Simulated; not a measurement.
ClLi (SMILES [Li][Cl]), singlet, at a GFN2-xTB geometry (such geometries of metal compounds can be far from the true shape); R2SCAN/aug-cc-pVDZ run with an electronic-structure code.

A correct input:

Input for the program:
Input:
```yaml
crystal:
  periodic: [false, false, false]
  atoms:
    - {symbol: Li, position_ang: [-0.00000000, -0.00000000, -1.66311369]}
    - {symbol: Cl, position_ang: [0.00000000, 0.00000000, 0.29349065]}
basis:
  gaussian:
    orbitals: aug-cc-pVDZ
hamiltonian:
  xc: r2scan
```

It converges to -467.76454 Eh.

Edit:
```diff
   atoms:
-    - {symbol: Li, position_ang: [-0.00000000, -0.00000000, -1.66311369]}
+    - {symbol: Li, position_ang: [0.00000000, 0.00000000, -0.29349065]}
```

### Question
What does the program do after this edit?

### Answer
Two atoms were placed far too close. The run ends without an error, but with the wrong result: -463.34909 Eh against -467.76454 Eh for the correct input (4.42 Eh).

Edit:
```diff
 crystal:
-  periodic: [false, false, false]
+  periodic: [true, true, true]
   atoms:
```

### Question
Predict the outcome of the edited job.

### Answer
periodic was left true beside a Gaussian basis. The program stops before any SCF cycle: `Error: YAML parse error: error: line 2 column 3: crystal: missing field 'lattice' (a structure is typed as 'lattice' and 'atoms', a molecule's as 'atoms' in Å alone, or read from a run's directory, 'checkpoint')`.

Edit:
```diff
   xc: r2scan
+total_charge: 0.5
```

### Question
Predict the outcome of the edited job.

### Answer
The charge isn't a whole number. The program stops before any SCF cycle: `Error: invalid value for 'total_charge': a molecule in open space takes a whole number`.

Edit:
```diff
   xc: r2scan
+magnetization: {spin_polarized: true, initial_magnetization: 1}
```

### Question
What does the program do after this edit?

### Answer
initial_magnetization was given the multiplicity, not the unpaired electrons. The program stops before any SCF cycle: `Error: a molecule whose nuclei and cores have a total charge of 20 cannot have a net charge of 0 together with 1 unpaired electrons`.
